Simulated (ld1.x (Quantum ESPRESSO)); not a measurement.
# Transferability test, TM potential for Fr (Z = 87)

francium (Fr), norm-conserving Troullier–Martins (Kleinman–Bylander form), made with ld1.x (Quantum ESPRESSO) 7.5 (PBE, scalar-relativistic). Core [Xe] 4f14 5d10, reference 6s2 6p6 6d0 7s0 7p0 (charge +1). Waves: 6s (bound): rc 2.75 bohr; 6p (bound): rc 2.80 bohr; 6d (bound, empty): rc 4.20 bohr. Local part: the d channel. Core correction: a·sin(br)/r model core inside 2.85 bohr.

Energies are relative to the spin-unpolarised reference configuration 6s2 6p6 6d0 7s0 7p0; without spin polarisation the order of configurations can differ from experiment.

(1) Give the all-electron excitation energy and the error of the potential for: 6s2 6p6 6d0 7s1 7p0; 6s2 6p6 6d0 7s0.5 7p0; 6s2 6p6 6d0 7s0 7p1; 6s2 6p6 6d1 7s0 7p0; 6s2 6p5 6d0 7s1 7p0; 6s2 6p6 6d0.5 7s0.5 7p0; 6s1 6p6 6d0 7s1 7p0.

Results:

(1)

```json
{"valence configuration": "6s2 6p6 6d0 7s1 7p0", "charge": "0", "ΔE all-electron (eV)": "-4.036", "error AE − PS (meV)": "+260"}
{"valence configuration": "6s2 6p6 6d0 7s0.5 7p0", "charge": "+0.5", "ΔE all-electron (eV)": "-2.502", "error AE − PS (meV)": "+171"}
{"valence configuration": "6s2 6p6 6d0 7s0 7p1", "charge": "0", "ΔE all-electron (eV)": "-2.429", "error AE − PS (meV)": "+8.7"}
{"valence configuration": "6s2 6p6 6d1 7s0 7p0", "charge": "0", "ΔE all-electron (eV)": "-2.109", "error AE − PS (meV)": "+1.1"}
{"valence configuration": "6s2 6p5 6d0 7s1 7p0", "charge": "+1", "ΔE all-electron (eV)": "12.241", "error AE − PS (meV)": "+632"}
{"valence configuration": "6s2 6p6 6d0.5 7s0.5 7p0", "charge": "0", "ΔE all-electron (eV)": "-3.069", "error AE − PS (meV)": "+140"}
{"valence configuration": "6s1 6p6 6d0 7s1 7p0", "charge": "+1", "ΔE all-electron (eV)": "29.272", "error AE − PS (meV)": "+701"}
```

Cost: the run behind this took 2.5 s of wall time on one thread (processor not recorded).
